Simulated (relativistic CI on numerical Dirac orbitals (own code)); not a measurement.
**Crystal-field levels of Fm²⁺, 5f12**

Calculated by Dirac-Coulomb-Breit CI, separate exchange-only KLI orbitals for each configuration, a model potential for QED, valence Slater integrals scaled by 0.8, one configuration in a parametric crystal field (own radial code).

Field parameters in Wybourne normalisation; cubic f-shell fields have B⁴₄ = √(5/14) B⁴₀ and B⁶₄ = −√(7/2) B⁶₀. The field is a parameter set, without covalency.

S and J are read from ⟨S²⟩ = S(S + 1) and ⟨J²⟩ = J(J + 1) of each level; they are not fictitious spins.

C2v, B20 = -920, B22 = 330, B40 = -240, B42 = -660, B44 = 510, B60 = 980, B62 = 230, B64 = -160, B66 = -1000 cm⁻¹, the lowest 16 levels:

| E (cm⁻¹) | Degeneracy | S | J |
| --- | --- | --- | --- |
| 0.0 | 1 | 0.98 | 6.00 |
| 18.9 | 1 | 0.98 | 6.00 |
| 250 | 1 | 0.98 | 5.99 |
| 274 | 1 | 0.98 | 5.98 |
| 353 | 1 | 0.98 | 6.00 |
| 366 | 1 | 0.98 | 6.00 |
| 391 | 1 | 0.98 | 5.98 |
| 534 | 1 | 0.98 | 5.99 |
| 539 | 1 | 0.98 | 6.00 |
| 545 | 1 | 0.98 | 6.00 |
| 555 | 1 | 0.98 | 5.99 |
| 905 | 1 | 0.98 | 5.99 |
| 913 | 1 | 0.98 | 5.99 |
| 3457 | 1 | 0.73 | 4.00 |
| 3478 | 1 | 0.74 | 4.02 |
| 3483 | 1 | 0.74 | 4.02 |

D3d, B20 = -790, B40 = 1780, B43 = -490, B60 = 170, B63 = 940, B66 = -400 cm⁻¹, the lowest 16 levels:

| E (cm⁻¹) | Degeneracy | Irrep | S | J |
| --- | --- | --- | --- | --- |
| 0.0 | 1 | A1 | 0.98 | 5.99 |
| 34.2 | 2 | E | 0.98 | 5.99 |
| 62.0 | 2 | E | 0.98 | 5.99 |
| 81.7 | 1 | A2 | 0.98 | 6.00 |
| 379 | 1 | A1 | 0.98 | 5.99 |
| 451 | 1 | A2 | 0.98 | 5.99 |
| 469 | 2 | E | 0.98 | 5.99 |
| 621 | 2 | E | 0.98 | 6.00 |
| 692 | 1 | A1 | 0.98 | 6.00 |
| 3259 | 1 | A2 | 0.74 | 4.02 |
| 3291 | 1 | A1 | 0.74 | 4.03 |
| 3377 | 2 | E | 0.74 | 4.01 |
| 3597 | 2 | E | 0.75 | 4.00 |
| 3707 | 2 | E | 0.75 | 4.03 |
| 3714 | 1 | A1 | 0.75 | 4.00 |
| 12246 | 1 | A1 | 0.66 | 2.25 |

Oh, B40 = 4140, B60 = 320 cm⁻¹, the lowest 16 levels:

```
E (cm⁻¹)  Degeneracy  Irrep     S     J
     0.0           1     A1  0.97  5.91
     251           3     T1  0.98  5.95
     522           3     T2  0.98  5.98
    1014           1     A2  0.98  6.00
    1304           3     T2  0.98  5.98
    1357           2      E  0.97  5.97
    3459           3     T2  0.73  4.06
    4223           2      E  0.76  4.04
    4455           3     T1  0.76  4.08
    4714           1     A1  0.76  4.12
   12334           2      E  0.71  2.77
   13391           3     T2  0.76  3.06
   13412           3     T1  1.00  4.97
   13791           2      E  0.93  4.56
   14344           3     T2  0.91  4.37
   14352           3     T1  1.00  4.98
```

Oh, B40 = 4060, B60 = 340 cm⁻¹, the lowest 10 levels:

```
E (cm⁻¹)  Degeneracy  Irrep     S     J
     0.0           1     A1  0.97  5.91
     248           3     T1  0.98  5.95
     514           3     T2  0.98  5.98
     984           1     A2  0.98  6.00
    1284           3     T2  0.98  5.98
    1337           2      E  0.98  5.97
    3450           3     T2  0.73  4.05
    4209           2      E  0.76  4.04
    4430           3     T1  0.76  4.07
    4678           1     A1  0.76  4.12
```

D4h, B20 = 2700, B40 = 1050, B44 = 450, B60 = 1080, B64 = 40 cm⁻¹, the lowest 10 levels:

```json
{"E (cm⁻¹)": "0.0", "Degeneracy": "1", "Irrep": "B2", "S": "0.98", "J": "5.96"}
{"E (cm⁻¹)": "67.9", "Degeneracy": "2", "Irrep": "E", "S": "0.98", "J": "5.96"}
{"E (cm⁻¹)": "127", "Degeneracy": "1", "Irrep": "A1", "S": "0.97", "J": "5.96"}
{"E (cm⁻¹)": "153", "Degeneracy": "1", "Irrep": "B1", "S": "0.98", "J": "5.97"}
{"E (cm⁻¹)": "231", "Degeneracy": "2", "Irrep": "E", "S": "0.98", "J": "5.98"}
{"E (cm⁻¹)": "560", "Degeneracy": "1", "Irrep": "A2", "S": "0.98", "J": "6.00"}
{"E (cm⁻¹)": "573", "Degeneracy": "1", "Irrep": "A1", "S": "0.98", "J": "6.00"}
{"E (cm⁻¹)": "1155", "Degeneracy": "2", "Irrep": "E", "S": "0.98", "J": "6.00"}
{"E (cm⁻¹)": "1604", "Degeneracy": "1", "Irrep": "B2", "S": "0.98", "J": "6.00"}
{"E (cm⁻¹)": "1604", "Degeneracy": "1", "Irrep": "B1", "S": "0.98", "J": "6.00"}
```

The next free-ion level lies 3179 cm⁻¹ above the lowest; the field splits the ground level into components whose J stays near 6 as long as their spread is small against that gap.

Levels of this model without a field, named by their leading LS term (the scale mimics covalency, so terms lie below those of the real free ion): 3H_6 0, 3F_4 3179, 1D_2 12409, 3H_5 13083, 3H_4 16451, 3F_3 17376, 3P_2 26515, 3P_0 27646 cm⁻¹.
